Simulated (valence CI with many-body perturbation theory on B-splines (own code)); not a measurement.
## Rg²⁸⁺: electric-dipole lines

Method: configuration interaction combined with many-body perturbation theory (CI+MBPT): five valence electrons over a frozen Dirac-Fock core [Xe] 4f14 5d10, radial functions for each j: 7 s, 7 p, 7 d, 7 f, 4 g, 2 h, with the one-electron correlation potential Σ1 (screened to all orders), the two-electron term Σ2, the three-electron term Σ3, Breit, model QED; selected single and double excitations, second order for the rest, scaled by the run's own slope (own B-spline code, finite nucleus).

The last digits are not significant, and no measured levels were compared; by estimate large intervals hold to a few tenths of a per cent, small ones and those within an open d or f shell to about a per cent. Among the levels kept, up to 1000 cm⁻¹ of a level comes from second order outside the variational space, and about a tenth of that is noise between levels of different J, which matters for small intervals. The start configuration was taken from a lighter ion of the sequence.

Lines 101 to 150 of 539 in falling wavelength, among levels below 198680 cm⁻¹, chosen from the strongest by gf and those to the six lowest levels. Wavelengths and rates use the calculated energies. Electric multipoles are in the length gauge, E1 and E2 with the static RPA response of the core. Weak lines are less certain than strong ones. Lines between different terms over intervals too small for the method are left out, as are lines whose strength nearly cancels. Where a level lies close to another of its J and parity, the split of strength between their lines is uncertain. The highest levels of a list are the least certain.

Levels are named by their leading jj configuration (3d3/2^4 stands for four electrons in 3d with j = 3/2), which in mixed levels can hold well under half, so a name can repeat and another be missing. Letters in brackets count levels of one name in rising energy.

```tsv
λ vac (nm)	Upper	Lower	A (s⁻¹)	S (a.u.)
276.5	(5f5/2^3 5f7/2^2) J=11/2 [f]	(5f5/2^2 5f7/2^2 6s) J=13/2 [d]	1.36e+03	1.70e-04
276.4	(5f5/2^2 5f7/2^2 6s) J=15/2 [d]	(5f5/2^3 5f7/2^2) J=15/2 [a]	2.11e+03	3.52e-04
275.1	(5f5/2^3 5f7/2 6s) J=3/2 [c]	(5f5/2^4 5f7/2) J=5/2 [a]	4.74e+03	1.95e-04
273.0	(5f5/2^3 5f7/2 6s) J=5/2 [f]	(5f5/2^4 5f7/2) J=3/2 [b]	2.73e+03	1.65e-04
272.2	(5f5/2^2 5f7/2^2 6s) J=7/2 [f]	(5f5/2^2 5f7/2 6s^2) J=5/2 [b]	2.75e+03	2.19e-04
269.6	(5f5/2 5f7/2^3 6s) J=15/2	(5f5/2^3 5f7/2^2) J=13/2 [c]	1.52e+03	2.36e-04
268.4	(5f5/2^3 5f7/2^2) J=15/2 [a]	(5f5/2^3 5f7/2 6s) J=13/2 [b]	2.49e+03	3.81e-04
268.3	(5f5/2 5f7/2^2 6s^2) J=13/2 [b]	(5f5/2^2 5f7/2^2 6s) J=11/2 [e]	1.10e+03	1.46e-04
267.2	(5f5/2^3 5f7/2 6s) J=7/2 [d]	(5f5/2^3 6s^2) J=5/2	2.83e+03	2.13e-04
266.6	(5f5/2^2 5f7/2^2 6s) J=15/2 [e]	(5f5/2^3 5f7/2^2) J=15/2 [b]	1.34e+03	2.00e-04
266.4	(5f5/2^2 5f7/2^2 6s) J=13/2 [h]	(5f5/2 5f7/2^2 6s^2) J=13/2 [a]	2.77e+03	3.61e-04
266.0	(5f5/2^2 5f7/2^2 6s) J=13/2 [c]	(5f5/2^2 5f7/2 6s^2) J=13/2	1.07e+03	1.39e-04
265.2	(5f5/2^2 5f7/2 6s^2) J=3/2 [a]	(5f5/2^3 5f7/2 6s) J=5/2 [b]	4.47e+03	1.65e-04
265.0	(5f5/2 5f7/2^2 6s^2) J=13/2 [b]	(5f5/2^2 5f7/2^2 6s) J=15/2 [d]	2.72e+03	3.50e-04
264.9	(5f5/2^3 5f7/2 6s) J=5/2 [d]	(5f5/2^4 5f7/2) J=7/2 [a]	3.56e+03	1.96e-04
264.2	(5f5/2^3 5f7/2^2) J=17/2 [c]	(5f5/2^2 5f7/2^2 6s) J=17/2 [b]	1.94e+03	3.18e-04
263.4	(5f5/2^2 5f7/2 6s^2) J=15/2	(5f5/2^3 5f7/2 6s) J=15/2 [b]	3.07e+03	4.43e-04
259.9	(5f5/2 5f7/2^3 6s) J=15/2	(5f5/2^3 5f7/2^2) J=13/2 [b]	1.34e+03	1.85e-04
256.0	(5f5/2^2 5f7/2^2 6s) J=9/2 [g]	(5f5/2^3 5f7/2^2) J=7/2 [b]	2.00e+03	1.65e-04
255.3	(5f5/2^4 5f7/2) J=3/2 [a]	(5f5/2^4 6s) J=3/2	5.01e+02	1.65e-05
253.1	(5f5/2^3 5f7/2^2) J=9/2 [c]	(5f5/2^3 5f7/2 6s) J=9/2 [d]	1.96e+03	1.57e-04
252.7	(5f5/2^2 5f7/2^2 6s) J=9/2 [i]	(5f5/2^2 5f7/2 6s^2) J=9/2 [b]	1.88e+03	1.49e-04
251.2	(5f5/2^2 5f7/2^2 6s) J=9/2 [f]	(5f5/2^2 5f7/2 6s^2) J=7/2 [b]	5.88e+03	4.60e-04
246.6	(5f5/2^3 5f7/2^2) J=15/2 [a]	(5f5/2^3 5f7/2 6s) J=17/2	1.26e+03	1.49e-04
242.3	(5f5/2^3 5f7/2^2) J=5/2 [b]	(5f5/2^3 5f7/2 6s) J=3/2 [c]	6.51e+03	2.74e-04
241.9	(5f5/2 5f7/2^2 6s^2) J=7/2	(5f5/2^2 5f7/2^2 6s) J=7/2 [a]	2.46e+03	1.38e-04
241.4	(5f5/2^3 5f7/2^2) J=9/2 [c]	(5f5/2^3 5f7/2 6s) J=9/2 [c]	3.67e+03	2.55e-04
241.3	(5f5/2^2 5f7/2 6s^2) J=11/2 [b]	(5f5/2^3 5f7/2 6s) J=11/2 [c]	8.05e+03	6.70e-04
241.2	(5f5/2^2 5f7/2^2 6s) J=7/2 [f]	(5f5/2^3 5f7/2^2) J=7/2 [a]	3.44e+03	1.91e-04
239.5	(5f5/2^2 5f7/2^2 6s) J=7/2 [j]	(5f5/2^3 5f7/2^2) J=5/2 [c]	4.23e+03	2.29e-04
239.3	(5f5/2^2 5f7/2 6s^2) J=3/2 [b]	(5f5/2^3 5f7/2 6s) J=5/2 [c]	5.28e+03	1.43e-04
238.6	(5f5/2^4 5f7/2) J=7/2 [a]	(5f5/2^4 6s) J=9/2	2.42e+02	1.30e-05
237.9	(5f5/2^2 5f7/2^2 6s) J=9/2 [e]	(5f5/2^3 5f7/2^2) J=9/2 [a]	6.60e+03	4.39e-04
237.0	(5f5/2^2 5f7/2 6s^2) J=5/2 [a]	(5f5/2^3 5f7/2 6s) J=5/2 [a]	4.13e+03	1.63e-04
235.4	(5f5/2^2 5f7/2 6s^2) J=9/2 [b]	(5f5/2^3 5f7/2 6s) J=9/2 [d]	3.43e+03	2.21e-04
234.0	(5f5/2^2 5f7/2^2 6s) J=11/2 [j]	(5f5/2^3 5f7/2^2) J=9/2 [d]	2.23e+03	1.69e-04
233.0	(5f5/2^2 5f7/2^2 6s) J=13/2 [g]	(5f5/2^3 5f7/2^2) J=13/2 [c]	7.10e+03	6.21e-04
233.0	(5f5/2^3 5f7/2^2) J=9/2 [a]	(5f5/2^3 5f7/2 6s) J=9/2 [b]	4.66e+03	2.91e-04
232.3	(5f5/2^3 5f7/2 6s) J=5/2 [f]	(5f5/2^4 5f7/2) J=5/2 [b]	5.55e+03	2.06e-04
231.0	(5f5/2^2 5f7/2^3) J=11/2	(5f5/2^2 5f7/2^2 6s) J=11/2 [c]	1.58e+03	1.16e-04
229.8	(5f5/2^3 5f7/2^2) J=17/2 [c]	(5f5/2^2 5f7/2^2 6s) J=15/2 [b]	1.29e+04	1.39e-03
229.7	(5f5/2^2 5f7/2 6s^2) J=15/2	(5f5/2^3 5f7/2 6s) J=17/2	2.39e+03	2.28e-04
228.9	(5f5/2^2 5f7/2^2 6s) J=15/2 [f]	(5f5/2^3 5f7/2^2) J=13/2 [c]	2.97e+03	2.81e-04
223.4	(5f5/2^3 5f7/2 6s) J=13/2 [c]	(5f5/2^4 5f7/2) J=11/2 [a]	6.98e+03	5.38e-04
222.7	(5f5/2^2 5f7/2^3) J=7/2	(5f5/2^2 5f7/2^2 6s) J=7/2 [b]	2.76e+03	1.20e-04
222.4	(5f5/2^3 5f7/2^2) J=11/2 [f]	(5f5/2^2 5f7/2^2 6s) J=13/2 [c]	4.36e+03	2.84e-04
221.9	(5f5/2^2 5f7/2^2 6s) J=15/2 [f]	(5f5/2^3 5f7/2^2) J=13/2 [b]	2.75e+03	2.38e-04
219.5	(5f5/2^2 5f7/2^2 6s) J=7/2 [f]	(5f5/2^2 5f7/2 6s^2) J=7/2 [b]	4.35e+03	1.82e-04
217.4	(5f5/2^2 5f7/2^2 6s) J=5/2 [h]	(5f5/2^4 5f7/2) J=7/2 [c]	4.39e+03	1.34e-04
215.8	(5f5/2^2 5f7/2^2 6s) J=15/2 [d]	(5f5/2^2 5f7/2 6s^2) J=13/2	1.41e+03	1.12e-04
```

The calculation behind this took 22 min of wall time on one thread of Intel Xeon at 2.3 GHz. The host was shared, so the time is rough.
